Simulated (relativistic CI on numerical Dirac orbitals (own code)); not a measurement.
# Po⁶⁺: sensitivity of the levels to the model

Base calculation: Dirac-Coulomb-Breit CI, separate exchange-only KLI orbitals for each configuration, a model potential for QED, unscaled Slater integrals.

Configuration list (outside the closed core [Kr] 4d10 4f14 5s2): 5p6 5d10, 5p6 5d9 6s, 5p6 5d9 5f, 5p6 5d9 6p, 5p6 5d9 5g, 5p6 5d9 6d, 5p6 5d9 7s, 5p6 5d9 7p, 5p6 5d9 6f, 5p6 5d9 7d, 5p6 5d9 8s, 5p6 5d9 8p, 5p5 5d10 5f, 5p6 5d9 7f, 5p5 5d10 5g, 5p5 5d10 6s. Double excitations out of closed p, d and f shells are left out; levels of such configurations are missing from the list, as are those of other unlisted configurations, and high levels can miss mixing partners.

The lowest level and the first level of each name with at least 55 % of one term (blank where a level has no safe partner in the second run):

```tsv
Level	Base (cm⁻¹)	Shift (cm⁻¹)
5p6 5d10 1S_0	0	0
5p6 5d9 6s 3D_3	194619	+94078
5p6 5d9 6s 3D_2	200049	+88649
5p6 5d9 6s 3D_1	223197	+65501
5p6 5d9 6s 1D_2	228045	+67481
5p6 5d9 6p 3P°_2	297642	+69885
5p6 5d9 6p 3F°_2	327868	+46626
5p6 5d9 6p 3P°_1	331851	+35676
5p6 5d9 6p 3F°_4	338198	+36296
5p6 5d9 6p 1D°_2	342853	+41508
5p6 5d9 6p 1P°_1	344394	+38928
5p6 5d9 6p 3D°_3	346898	
5p6 5d9 6p 3P°_0	360454	+7073
5p6 5d9 6p 3D°_1	370290	+14071
5p6 5d9 6p 3D°_2	374375	+9987
5p6 5d9 5f 3P°_0	456975	+19061
5p6 5d9 5f 3P°_1	460082	+15954
5p6 5d9 5f 3P°_2	465249	+10787
5p6 5d9 5f 3H°_6	467714	+19292
5p6 5d9 5f 3H°_5	470531	+16474
5p6 5d9 6d 3S_1	473238	+27233
5p6 5d9 5f 3F°_4	477145
```

At this charge configurations can still be misplaced by up to about 7 % of their energy. Levels and lines within the n = 5 or 6 shells can be off by up to 10 % or somewhat more, and those that change n by about 2 %, since core polarisation is missing. Levels that differ in their count of f electrons can be misplaced by several ten thousand cm⁻¹, since the correlation energy of f electrons is missing or only estimated; rates across such gaps can be off by orders of magnitude.

(1) One thing was changed in a second run, which moved the levels as shown. Which?
A. Breit term removed
B. QED terms removed
C. configuration mixing switched off
D. non-relativistic limit

## Answers

(1) D. Non-relativistic limit. Without relativity the fine structure collapses and s electrons lose their extra binding.

LS names give the leading component of a level, which can be under half, so a name can repeat, a term be missing and a line seem to break the LS rules.

Of two timed runs behind this, the shorter took 1.2 s of wall time and the longer 1.7 s, on one thread of Arm Neoverse V2. The hosts were shared with other jobs, which can slow a run.
